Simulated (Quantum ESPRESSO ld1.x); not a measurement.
Q: The aim is neutral americium in [Rn] 5f7 7s2. What will ld1.x (Quantum ESPRESSO 7.5) do with this input?

```
 &input
    zed=95.0,
    iswitch=1,
    rel=1,
    dft='BLYP',
    config='[Rn] 5f7 7s2',
    beta=0.005,
    prefix='ld1',
    max_out_wfc=37,
    file_charge='ld1.rho',
 /
```

A: Not converged. So little new potential is mixed in that the limit of 200 iterations comes first; the energy is off by -0.002113 hartree.

Output (excerpt):

```
     Program LD1 v.7.5 starts

     Message from routine scf:
     warning: convergence not achieved
     --------------------------- All-electron run ----------------------------

     scalar relativistic calculation

     atomic number is 95.00
     dft =BLYP   lsd =0 sic =0 latt =0  beta=0.01 tr2=1.0E-14
     Exchange-correlation= BLYP
                           (   1   3   1   3   0   0   0)
     mesh =2145 r(mesh) =  99.29777 a.u. xmin = -8.00 dx = 0.00800
     1 Ry =  13.60569312 eV, c = 137.03599908

     n l     nl                  e(Ry)          e(Ha)          e(eV)
     1 0     1S 1( 2.00)     -9236.6865     -4618.3433   -125671.5224
     2 0     2S 1( 2.00)     -1748.3943      -874.1972    -23788.1169
     2 1     2P 1( 6.00)     -1433.9814      -716.9907    -19510.3106
     3 0     3S 1( 2.00)      -445.8955      -222.9477     -6066.7168
     3 1     3P 1( 6.00)      -359.3723      -179.6861     -4889.5092
     4 0     4S 1( 2.00)      -115.6546       -57.8273     -1573.5607
     4 1     4P 1( 6.00)       -87.4559       -43.7279     -1189.8979
     3 2     3D 1(10.00)      -288.4078      -144.2039     -3923.9885
     5 0     5S 1( 2.00)       -25.9486       -12.9743      -353.0490
     5 1     5P 1( 6.00)       -17.0907        -8.5453      -232.5305
     4 2     4D 1(10.00)       -60.4913       -30.2456      -823.0260
     6 0     6S 1( 2.00)        -3.7214        -1.8607       -50.6324
     5 2     5D 1(10.00)        -8.1514        -4.0757      -110.9048
     4 3     4F 1(14.00)       -32.3732       -16.1866      -440.4595
     6 1     6P 1( 6.00)        -1.6644        -0.8322       -22.6447
     5 3     5F 1( 7.00)        -0.1691        -0.0846        -2.3007
     7 0     7S 1( 2.00)        -0.2779        -0.1389        -3.7809

     final scf error:  8.4E-09 reached in 201 iterations

     Etot =  -60783.498541 Ry,  -30391.749270 Ha, -827001.628085 eV

     Ekin =   72649.619690 Ry,   36324.809845 Ha,  988448.431011 eV
     Encl = -154945.228033 Ry,  -77472.614017 Ha,-2108137.223493 eV
     Eh   =   22515.642129 Ry,   11257.821064 Ha,  306340.917270 eV
     Exc  =   -1003.532326 Ry,    -501.766163 Ha,  -13653.752873 eV
```

Run on one thread of a shared host, so times are rough (Intel(R) Xeon(R) Processor @ 2.60GHz): 2.3 s of CPU time, 3.2 s wall, 201 iterations on 2145 mesh points, peak memory 30 MiB.
